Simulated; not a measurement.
Values are calculated unless marked as measured or tabulated.
Kinetic energies: the exact non-interacting value of the Kohn-Sham orbitals and orbital-free approximations, in hartree. Species: Bi [Hg] 6p3; Rf4+ [Rn] 5f14; Mo+ [Kr] 4d5; Lr2+ [Rn] 5f14 7s1; As [Ar] 3d10 4s2 4p3. Level of theory: non-relativistic Kohn-Sham, r2SCAN, spin-polarised, spherical densities, point nucleus; meta-GGA in the generalised Kohn-Sham scheme (a radial shooting solver on a logarithmic mesh with Libxc functionals). Every spin shell is full or empty, so the densities are truly spherical. Functionals are evaluated on that one density, not self-consistently.

functional           Bi     Rf4+      Mo+     Lr2+       As
exact           20095.4  34333.5  3975.50  33556.8  2234.47
Thomas-Fermi      19182    32883   3754.4    32135   2098.8
von Weizsacker   7028.5    11128   1751.8    10911   1067.7
TF + vW           26210    44011   5506.3    43046   3166.5
TF + vW/9         19963    34120   3949.1    33347   2217.5
TF + vW/5         20587    35109   4104.8    34317   2312.4
LC94              20103    34350   3979.1    33573   2234.5
APBEK             20108    34355   3981.6    33578   2236.3
revAPBEK          20135    34396   3989.5    33618   2241.4
Perdew 92         19964    34122   3949.4    33349   2217.7
Thakkar           19940    34048   3956.1    33278   2223.7
Pearson           19932    34076   3937.5    33305   2209.0
LKT               23253    39293   4793.5    38420   2738.6
PG1               22556    38191   4620.3    37339   2633.3
DePristo-Kress    20059    34269   3973.7    33494   2232.2
Ernzerhof         20004    34182   3961.5    33409   2225.6

Cost: 5 timed runs behind this needed 0.16 to 0.32 s of wall time each (median 0.28 s), on one thread (processor not recorded).
